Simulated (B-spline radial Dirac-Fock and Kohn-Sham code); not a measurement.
Es³⁺: non-radiative channels of the L1 vacancy

System: the Es³⁺ ion in the configuration [Rn] 5f10.

Input of the calculation (task.json; shells as n, l, electrons):

```json
{"items": [{
  "Z": 99,
  "q": 3,
  "cfg": [[1, 0, 2], [2, 0, 2], [2, 1, 6], [3, 0, 2], [3, 1, 6], [3, 2, 10], [4, 0, 2], [4, 1, 6], [4, 2, 10], [4, 3, 14], [5, 0, 2], [5, 1, 6], [5, 2, 10], [5, 3, 10], [6, 0, 2], [6, 1, 6]],
  "A": 252,
  "rrms": 5.8505,
  "do": ["binding", "quiet", "decay"],
  "holes": ["K", "L1", "L2", "L3", "M1", "M2", "M3", "M4", "M5", "N1", "N2", "N3", "N4", "N5", "N6", "N7"]
}]}
```

Command: `python xray_run.py task.json out`

Method: independent-particle rates on relativistic LDA orbitals of the hole state (multipoles up to L = 3, Coulomb Auger matrix elements, transition energies from Dirac-Fock). Computed with an atomic code on a B-spline grid. Kinetic energies are configuration averages from the vacuum level; the two-hole energies are estimated from single-hole states.

```csv
transition,kinetic energy (eV),width (meV),share (%)
L1-L2N7,295.4,263,1.9
L1-L3M3,973.1,415,3.0
L1-L3M4,1599.3,3370,24.5
L1-L3M5,1861.6,3980,29.0
L1-L3N4,5281.0,562,4.1
L1-L3N5,5348.0,649,4.7
L1-L3N6,5758.3,330,2.4
L1-L3N7,5776.3,389,2.8
L1-M1M3,14413.1,256,1.9
L1-M4M5,17653.0,275,2.0
```

Coster-Kronig rates are the weakest part of this model and often come out 1.5 to 2.5 times too large. The listed channels hold 76 % of the non-radiative rate. Summed by principal shells, of 13.7 eV in all: LLM 56.5 %, LLN 20.8 %, LMM 10.4 %, LLO 5.1 %, LMN 4.7 %, LMO 1.1 %.
